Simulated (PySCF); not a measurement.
**Magnetic susceptibility: `FC[C@@]12O[C@@H]1CC[C@H]2F`, C₆H₈F₂O**

Molfile (atoms numbered from 1):
```
C6H8F2O
     RDKit          3D

 17 18  0  0  0  0  0  0  0  0999 V2000
    2.5073    1.2856   -1.1418 F   0  0  0  0  0  0  0  0  0  0  0  0
    2.1545    0.2686   -0.2914 C   0  0  0  0  0  0  0  0  0  0  0  0
    0.6735    0.0044   -0.3710 C   0  0  1  0  0  0  0  0  0  0  0  0
    0.1932   -0.8709   -1.3526 O   0  0  0  0  0  0  0  0  0  0  0  0
    0.0326   -1.2693   -0.0189 C   0  0  2  0  0  0  0  0  0  0  0  0
   -1.3415   -1.0036    0.5573 C   0  0  0  0  0  0  0  0  0  0  0  0
   -1.6568    0.4259    0.0877 C   0  0  0  0  0  0  0  0  0  0  0  0
   -0.3016    1.1283   -0.0409 C   0  0  1  0  0  0  0  0  0  0  0  0
    0.0683    1.6791    1.1720 F   0  0  0  0  0  0  0  0  0  0  0  0
    2.7210   -0.6169   -0.5950 H   0  0  0  0  0  0  0  0  0  0  0  0
    2.4319    0.5878    0.7190 H   0  0  0  0  0  0  0  0  0  0  0  0
    0.5968   -2.1383    0.2943 H   0  0  0  0  0  0  0  0  0  0  0  0
   -2.0807   -1.7189    0.2016 H   0  0  0  0  0  0  0  0  0  0  0  0
   -1.2841   -1.0589    1.6447 H   0  0  0  0  0  0  0  0  0  0  0  0
   -2.2985    0.9606    0.7846 H   0  0  0  0  0  0  0  0  0  0  0  0
   -2.1321    0.4032   -0.8915 H   0  0  0  0  0  0  0  0  0  0  0  0
   -0.2908    1.9452   -0.7680 H   0  0  0  0  0  0  0  0  0  0  0  0
  1  2  1  0
  3  2  1  6
  3  4  1  0
  4  5  1  0
  5  6  1  0
  6  7  1  0
  7  8  1  0
  8  9  1  0
  5  3  1  0
  8  3  1  0
  2 10  1  0
  2 11  1  0
  5 12  1  6
  6 13  1  0
  6 14  1  0
  7 15  1  0
  7 16  1  0
  8 17  1  6
M  END
```

The calculation used PySCF 2.14.0, GIAO BHandHLYP/pcSseg-1 magnetisability, rotational g tensor and spin-rotation constants, non-relativistic, gas phase. Geometry: GFN2-xTB.

Question: What are the magnetisability and the molar susceptibility?

Answer: Isotropic -1354 × 10⁻³⁰ J/T², or -81.5 × 10⁻⁶ cm³/mol; principal values -1394, -1367, -1302 × 10⁻³⁰ J/T², anisotropy 82 × 10⁻³⁰ J/T² (root of half the summed squared differences of the principal values). The susceptibility is in cgs units.

Question: Split it along the inertial axes a, b, c into diamagnetic and paramagnetic parts about the centre of mass, with the quadrupole moment.

Answer: 
```tsv
axis	χ (10⁻⁶ cm³/mol)	diamagnetic (10⁻⁶ cm³/mol)	paramagnetic (10⁻⁶ cm³/mol)	summed x² of all electrons (Å²)	quadrupole Θ (D Å)
a	-80.9	-550.6	469.8	171.3	+0.36
b	-80.2	-886.0	805.8	92.3	-4.79
c	-83.5	-1118.2	1034.7	37.5	+4.44
```
Anisotropies 2χaa − χbb − χcc = +2.0 and 2χbb − χaa − χcc = +4.0 × 10⁻⁶ cm³/mol. Θ is traceless in Buckingham's convention.

Question: And the rotational g tensor?

Answer: 
| axis | rotational constant (GHz) | g | nuclear part | electronic part |
| --- | --- | --- | --- | --- |
| a | 2.5652 | -0.0155 | 0.5506 | -0.5661 |
| b | 1.4915 | -0.0073 | 0.5573 | -0.5646 |
| c | 1.1223 | -0.0066 | 0.5389 | -0.5455 |

Asymmetric top; isotopes 12C, 19F, 1H, 16O; no vibrational averaging.

Timing: the PySCF run behind this (17 atoms in its input) took 43 s of wall time on one thread of Arm Neoverse V2, with a peak memory of 0.94 GiB. The host was shared, so the time is rough.
